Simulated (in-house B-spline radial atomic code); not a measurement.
Atomic self-consistent-field run: Ra⁺ (with a hole in an inner shell). Computed with a B-spline radial code for spherical atoms: Dirac-Hartree-Fock, average of the jj configuration, Fermi nucleus of rms radius 5.7211 fm.

In the input, a minus or plus after the letter marks the j = l - 1/2 or j = l + 1/2 subshell.

Command:
```bash
python run_scf.py task.json out
```
Settings (nuclear radius in fm, mass in u):
```
Z                88
configuration    1s2 2s2 2p6 3s2 3p-2 3p+3 3d10 4s2 4p6 4d10 4f14 5s2 5p6 5d10 6s2 6p6 7s2
hamiltonian      dirac
method           hf
spin_polarised   False
nucleus          fermi
rms_radius       5.7211
atomic_mass      226.02541
speed_of_light   137.035999084
```

Output (hartree, bohr):
```
 radial grid: 80 intervals, B-splines of order 8, outer radius 60 bohr

 iter        energy (Eh)    residual
    1      -24885.119051    1.31e+00
    2      -24887.534640    1.12e-01
    3      -24887.904072    2.99e-02
    4      -24887.926836    1.44e-02
    5      -24887.931282    3.04e-03
    6      -24887.931666    1.16e-03
    7      -24887.931720    4.68e-04
    8      -24887.931734    1.17e-04
    9      -24887.931735    1.35e-05
   10      -24887.931735    1.80e-06
   11      -24887.931735    1.59e-07

 total energy                    -24887.93173
 kinetic                           29786.8369
 electron-nucleus                 -63534.2587
 electron-electron                  8859.4902

 first-order corrections (not in the total)
   Gaunt                            35.3336
   retardation                      -3.7150
   frequency dependence             -0.7707
   self-energy                      27.9968
   Uehling                          -6.5472
   Wichmann-Kroll                    0.3306
   recoil                            0.0353

 orbital      occ     eigenvalue          <r>       <r^2>       <1/r>       r_max    small
 1s1/2      2.000     -3850.6304    0.0145641 0.000296296     113.398    0.008786  1.15e-01
 2s1/2      2.000      -716.6869    0.0604039  0.00439074     28.4327     0.05185  2.69e-02
 2p1/2      2.000      -689.3799    0.0492475  0.00306004     28.3444     0.03747  2.70e-02
 2p3/2      4.000      -575.8982    0.0589349  0.00423364     21.6355     0.04587  2.32e-02
 3s1/2      2.000      -182.1977     0.156638   0.0282322      10.425      0.1458  9.22e-03
 3p1/2      2.000      -170.1902       0.1476   0.0255068     10.3249      0.1354  9.16e-03
 3p3/2      3.000      -144.0361     0.165492   0.0318882     8.54366      0.1522  8.04e-03
 3d3/2      4.000      -124.3910     0.142663   0.0238803     8.44901      0.1175  7.93e-03
 3d5/2      6.000      -118.8039     0.147794   0.0255044     8.07989      0.1219  7.65e-03
 4s1/2      2.000       -47.3156     0.341156    0.131436     4.46569      0.3247  3.29e-03
 4p1/2      2.000       -41.7848     0.340256    0.131782     4.35854      0.3212  3.20e-03
 4p3/2      4.000       -34.8860     0.373469    0.158695     3.79544      0.3535  2.85e-03
 4d3/2      4.000       -25.9733     0.372044    0.159545     3.58799      0.3414  2.60e-03
 4d5/2      6.000       -24.6681      0.38261    0.168491     3.45664       0.351  2.49e-03
 4f5/2      6.000       -12.9011     0.374807    0.164919     3.18107      0.3008  2.16e-03
 4f7/2      8.000       -12.5465     0.380474    0.169799     3.12881      0.3054  2.11e-03
 5s1/2      2.000       -10.8809     0.726229    0.588867     1.93037      0.6843  9.80e-04
 5p1/2      2.000        -8.6948     0.759458    0.647026     1.82275      0.7069  8.97e-04
 5p3/2      4.000        -7.1488     0.833615     0.77929     1.61575      0.7743  7.76e-04
 5d3/2      4.000        -3.8196     0.947483     1.01982     1.39068      0.8459  5.96e-04
 5d5/2      6.000        -3.5861     0.975915     1.08159     1.34224      0.8702  5.64e-04
 6s1/2      2.000        -2.0868      1.63239     2.97308    0.803955       1.492  2.26e-04
 6p1/2      2.000        -1.3895       1.8188     3.71198    0.715928       1.631  1.84e-04
 6p3/2      4.000        -1.1210      2.03419      4.6477    0.629575       1.809  1.47e-04
 7s1/2      2.000        -0.3904      4.13695     19.0921    0.301774       3.688  3.52e-05
```

Cost of the run: 2.9 s on 1 thread of Arm Neoverse N1, with other jobs on the host.

For the Dirac Hamiltonian the kinetic term is c α·p + (β - 1)c².
